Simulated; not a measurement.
All-electron atom: Np V in [Rn] 5f3 (the NIST ground configuration).

Calculated with a radial shooting solver on a logarithmic mesh with Libxc functionals: scalar-relativistic Kohn-Sham, OLYP, spin-polarised, spherical densities, finite nucleus; open shells are filled with parallel spins first (spin-orbit coupling, left out, can overturn this in heavy ions); Fermi nuclear charge, rms radius 5.7436 fm.

Energy parts (eV):
| part | energy |
|---|---|
| total | -782463.57 |
| kinetic | 923063.08 |
| electron-nucleus | -1979594.79 |
| Hartree | 287383.27 |
| exchange-correlation | -13315.13 |

Orbitals (lengths in bohr, moments of r in powers of bohr; <r^-3> diverges for s and p1/2; r(max) is where P^2 peaks):
orbital  occ.  eigenvalue (eV)    r(max)  <r^-3>      <r^2>       <r^4>
1s down     1        -119051.9  0.007973       -  0.0002541   1.851e-07
1s up       1        -119051.9  0.007973       -  0.0002541   1.851e-07
2s up       1        -22398.39   0.04752       -   0.003789  0.00002520
2s down     1        -22398.38   0.04752       -   0.003789  0.00002520
2p up       3        -18561.93   0.04071   49720   0.003405  0.00002316
2p down     3        -18561.92   0.04071   49720   0.003405  0.00002316
3s up       1        -5708.958    0.1346       -    0.02426   0.0008879
3s down     1        -5708.620    0.1346       -    0.02426   0.0008878
3p up       3        -4646.070    0.1375   12110    0.02611    0.001066
3p down     3        -4645.717    0.1375   12110    0.02610    0.001066
3d up       5        -3736.538    0.1124    1335    0.02175   0.0008234
3d down     5        -3736.261    0.1124    1335    0.02175   0.0008233
4s up       1        -1495.222    0.2994       -     0.1117     0.01783
4s down     1        -1494.990    0.2994       -     0.1117     0.01783
4p up       3        -1147.773    0.3204    3207     0.1307     0.02486
4p down     3        -1147.573    0.3204    3206     0.1307     0.02486
4d up       5        -802.6301    0.3233   322.8     0.1423     0.03111
4d down     5        -802.4096    0.3233   322.8     0.1423     0.03109
4f up       7        -438.5564    0.2800   72.54     0.1407     0.03516
4f down     7        -438.2175    0.2800   72.54     0.1406     0.03508
5s up       1        -366.0552    0.6204       -     0.4758      0.3168
5s down     1        -364.9483    0.6199       -     0.4744      0.3147
5p up       3        -257.8746    0.6896   769.6     0.6052      0.5217
5p down     3        -256.4012    0.6888   774.3     0.6027      0.5174
5d up       5        -144.9767    0.7777   63.66     0.8348       1.046
5d down     5        -143.0945    0.7758   64.22     0.8310       1.039
6s up       1         -88.0080     1.305       -      2.191       6.747
6s down     1         -86.0062     1.309       -      2.218       6.939
6p up       3         -60.3208     1.538   141.6      3.150       14.25
6p down     3         -58.8401     1.548   136.6      3.217       14.91
5f up       3         -42.6999    0.9981   7.166      1.881       6.521
5f down     0         -40.6835    0.9949   7.092      1.939       7.087

The highest occupied level is 5f up at -42.700 eV. For comparison, the ionisation energy in NIST's Atomic Spectra Database is 48 eV (theoretical). In exact Kohn-Sham theory the highest level is minus the ionisation energy, but local and semilocal functionals leave it too shallow, through self-interaction and a potential that decays too fast; potentials with the right tail come closer.

Run time: the calculation behind this took 0.31 s of wall time on one thread (processor not recorded).
